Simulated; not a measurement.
Two members of one family (Series (H2AlX)3), computed with an electronic-structure code in the gas phase. Binding counts from free atoms in the multiplicity of their measured ground term, without zero-point energy. A dash marks a value that wasn't run or was left out as unsound. The structures are stationary points that may keep the symmetry of their start. Remarks come from the PBE and PBE0 runs and from stability tests at other levels; not every state was tested. HOMO above LUMO (over both spins in singlets and doublets, within one spin in higher multiplets; at PBE or PBE0), or a gap under 0.15 eV within one spin, warns that the state may not be the lowest or that an electron is smeared out.

First: (H2Al-mu-OH)3 (singlet, charge 0, PBE-D4/def2-SVP geometry).

```xyz
15

Al    0.2154   -0.3574   -1.7699
H     1.1651    0.0192   -3.0054
H    -1.0374   -1.3452   -1.8141
O     1.3677   -0.9557   -0.4116
Al    0.8548   -1.1486    1.3912
H     1.8433   -0.2262    2.2433
H     0.4981   -2.6678    1.7388
O    -0.8056   -0.2971    1.1561
Al   -1.2465    1.4460    0.5981
H    -0.4172    2.5351    1.4225
H    -2.8373    1.4360    0.4421
O    -0.3852    1.2786   -1.0684
H     2.3187   -0.8787   -0.6055
H    -1.5609   -0.9156    1.1277
H     0.0269    2.0774   -1.4449
```

```json
{"level": "PBE-D4/def2-TZVP", "HOMO (eV)": "-6.75", "LUMO (eV)": "-1.13", "gap (eV)": "5.61", "vertical IE (eV)": "–", "vertical triplet (eV)": "5.58", "binding per atom (eV)": "3.41"}
{"level": "B3LYP-D4/6-31G", "HOMO (eV)": "-7.85", "LUMO (eV)": "-0.36", "gap (eV)": "7.49", "vertical IE (eV)": "–", "vertical triplet (eV)": "–", "binding per atom (eV)": "3.24"}
{"level": "B3LYP-D4/def2-TZVP", "HOMO (eV)": "-7.85", "LUMO (eV)": "-0.58", "gap (eV)": "7.28", "vertical IE (eV)": "9.73", "vertical triplet (eV)": "–", "binding per atom (eV)": "3.43"}
{"level": "PBE0-D4/def2-SVP", "HOMO (eV)": "-7.99", "LUMO (eV)": "0.04", "gap (eV)": "8.03", "vertical IE (eV)": "–", "vertical triplet (eV)": "–", "binding per atom (eV)": "3.40"}
{"level": "PBE0-D4/def2-TZVP", "HOMO (eV)": "-8.03", "LUMO (eV)": "-0.33", "gap (eV)": "7.71", "vertical IE (eV)": "9.76", "vertical triplet (eV)": "6.27", "binding per atom (eV)": "3.37"}
```

Remarks: gap within one spin near zero at PBE or PBE0 (+1 doublet), HOMO above LUMO (+1 doublet), gap within one spin near zero at PBE or PBE0 (triplet).

Second: (H2Al-mu-OMe)3 (singlet, charge 0, PBE-D4/def2-SVP geometry).

Cartesian coordinates in Å:
```
Al -1.836 -0.422 0.126
H -3.181 -0.236 -0.723
H -1.754 -1.228 1.504
O -1.056 1.265 0.366
C -1.514 2.389 -0.423
Al 0.425 1.515 1.511
H 0.970 2.989 1.221
H 0.122 0.962 2.981
O 1.477 0.197 0.668
C 2.380 -0.588 1.467
Al 1.157 -0.226 -1.132
H 0.952 1.152 -1.916
H 2.224 -1.346 -1.558
O -0.486 -1.125 -0.988
C -0.674 -2.467 -1.467
H -2.413 2.084 -0.995
H -1.777 3.235 0.242
H -0.718 2.702 -1.129
H 3.239 0.034 1.798
H 1.852 -0.985 2.359
H 2.769 -1.432 0.862
H 0.287 -2.861 -1.854
H -1.428 -2.481 -2.281
H -1.017 -3.125 -0.640
```

**Question.** Estimate the same table for the second.

**Answer.** 
```json
{"level": "PBE-D4/def2-TZVP", "HOMO (eV)": "-6.46", "LUMO (eV)": "-0.78", "gap (eV)": "5.68", "vertical IE (eV)": "8.71", "vertical triplet (eV)": "5.61", "binding per atom (eV)": "3.69"}
{"level": "B3LYP-D4/6-31G", "HOMO (eV)": "-7.50", "LUMO (eV)": "0.15", "gap (eV)": "7.65", "vertical IE (eV)": "–", "vertical triplet (eV)": "–", "binding per atom (eV)": "3.55"}
{"level": "B3LYP-D4/def2-TZVP", "HOMO (eV)": "-7.55", "LUMO (eV)": "-0.15", "gap (eV)": "7.41", "vertical IE (eV)": "9.34", "vertical triplet (eV)": "–", "binding per atom (eV)": "3.68"}
{"level": "PBE0-D4/def2-SVP", "HOMO (eV)": "-7.69", "LUMO (eV)": "0.35", "gap (eV)": "8.03", "vertical IE (eV)": "–", "vertical triplet (eV)": "–", "binding per atom (eV)": "3.69"}
{"level": "PBE0-D4/def2-TZVP", "HOMO (eV)": "-7.73", "LUMO (eV)": "0.03", "gap (eV)": "7.77", "vertical IE (eV)": "9.36", "vertical triplet (eV)": "6.37", "binding per atom (eV)": "3.64"}
```

Wall-clock times with 15 to 24 atoms in the input: B3LYP-D4/6-31G single point (2 runs), 1.4 to 3 s each; PBE0-D4/def2-SVP single point (2 runs), 2 to 5.5 s each; B3LYP-D4/def2-TZVP single point (5 runs), 3.9 s to 2 min each; PBE-D4/def2-TZVP single point (6 runs), 3.1 to 36 s each; PBE0-D4/def2-TZVP single point (7 runs), 4.3 s to 2.3 min each; PBE-D4/def2-SVP relaxation (2 runs), 21 s to 1.7 min each. They ran on 4 threads of AMD EPYC 7B13 or Arm Neoverse V2. Launch command of the longest: `dft run in.yaml --threads 4 --pin off --events-out ev --progress --plain --max-ram 6963MiB`. Each time covers all that its run computed. The hosts were shared, so the times are rough. The program was a development build.
